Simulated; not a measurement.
The numbers below are computed, except where a source is named.
Question: Valence configurations of neutral hassium (all share [Rn]). Code: a radial shooting solver on a logarithmic mesh with Libxc functionals. Model: Dirac Kohn-Sham, LDA (Slater exchange, Perdew-Wang correlation), spin-unpolarised, spherical densities, finite nucleus; open shells fill j = l - 1/2 first; Fermi nuclear charge, rms radius 5.97 fm (estimated from 0.836 A^(1/3) + 0.57 fm). Order these by energy: 5f14 6d6 7s2; 5f14 6d6.5 7s1.5; 5f13 6d7 7s2; 5f13 6d8 7s1; 5f13.5 6d6.5 7s2; 5f14 6d4.5 7s2 7p1.5; 5f14 6d6 7p2; 5f14 6d7 7s1; 5f13.5 6d6.5 7s1.5 7p0.5; 5f14 6d5.5 7s2 7p0.5.

Answer: From the lowest, in eV above it: 5f14 6d6 7s2 0.000; 5f14 6d5.5 7s2 7p0.5 1.031; 5f14 6d6.5 7s1.5 1.718; 5f14 6d7 7s1 3.500; 5f14 6d4.5 7s2 7p1.5 3.753; 5f14 6d6 7p2 10.802; 5f13.5 6d6.5 7s2 18.290; 5f13.5 6d6.5 7s1.5 7p0.5 20.978; 5f13 6d7 7s2 37.823; 5f13 6d8 7s1 40.775. NIST lists [Rn] 5f14 6d6 7s2 as the ground configuration; this level of theory agrees among the configurations tried. The energies are those of spherical spin-averaged densities, not of single terms.

Timing: 10 timed runs behind this needed 0.17 to 0.19 s of wall time each (median 0.18 s), on one thread (processor not recorded).
